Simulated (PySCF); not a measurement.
Al(OH)3(PH3) (AlH₆O₃P), SMILES P.[OH][Al]([OH])[OH] (of its parts, which are bonded in the computed structure), neutral, multiplicity 1.

Geometry optimised at PBE-D3(BJ)/def2-SVP. The structure was generated by enumeration; whether it is a known compound was not checked. The values are those of a single conformer.

All values below come from PySCF with PBE-D3(BJ)/def2-SVP.

Frequencies are harmonic and unscaled.

Modes within 1.5 cm⁻¹ of each other (mostly degenerate sets) share a row, with their intensities summed.

| mode | ν (cm⁻¹) | IR (km/mol) | moving atoms (share of kinetic energy) |
|---|---|---|---|
| 1–2 | 29 | 6.1 | O 63 %, H 20 %, P 11 % |
| 3 | 123 | 1.3 | H 97 % |
| 4–5 | 177 | 65.0 | H 49 %, O 44 % |
| 6 | 186 | 19.6 | P 57 %, O 35 % |
| 7–8 | 242 | 2.5 | H 63 %, O 31 % |
| 9 | 253 | 47.5 | H 86 %, Al 14 % |
| 10 | 316 | 290.4 | Al 56 %, O 22 %, H 17 % |
| 11–12 | 369 | 10.0 | H 77 %, P 15 % |
| 13 | 597 | 1.8 | H 60 %, O 40 % |
| 14–15 | 622 | 390.2 | H 75 %, O 24 % |
| 16 | 663 | 44.9 | O 63 %, H 32 % |
| 17–18 | 877 | 207.4 | Al 50 %, O 42 %, H 8 % |
| 19 | 966 | 51.5 | H 91 % |
| 20–21 | 1076 | 20.3 | H 98 % |
| 22 | 2375 | 34.9 | H 98 % |
| 23–24 | 2404 | 47.9 | H 97 % |
| 25–27 | 3805 | 158.8 | H 94 % |
